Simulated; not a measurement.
The gradient vanishes at this geometry of AlHF.

```xyz
3

Al     0.0000     0.0000    -0.0213
H      0.0000     0.0000     1.7092
F      0.0000     0.0000    -1.6879
```
Charge 0, spin multiplicity 2.

Task: Minimum or saddle, according to frozen-core CCSD(T)/def2-TZVP, unrestricted?

Result: Saddle of order 2, 1014i, 1014i cm⁻¹. Vibrational wavenumbers (cm⁻¹): 1014i, 1014i, 770, 1242. The lowest imaginary mode moves mainly the H atom. Stepping along it and relaxing lowers the energy by 1.14 eV: the bonds are kept, in a shape that is bent, 116° (that point against this one: Al–H 1.60 against 1.73 Å; sorted bond angles differing by up to 64°), and the point group is then Cs (minimum). At the final point <S²> of the reference = 0.76.
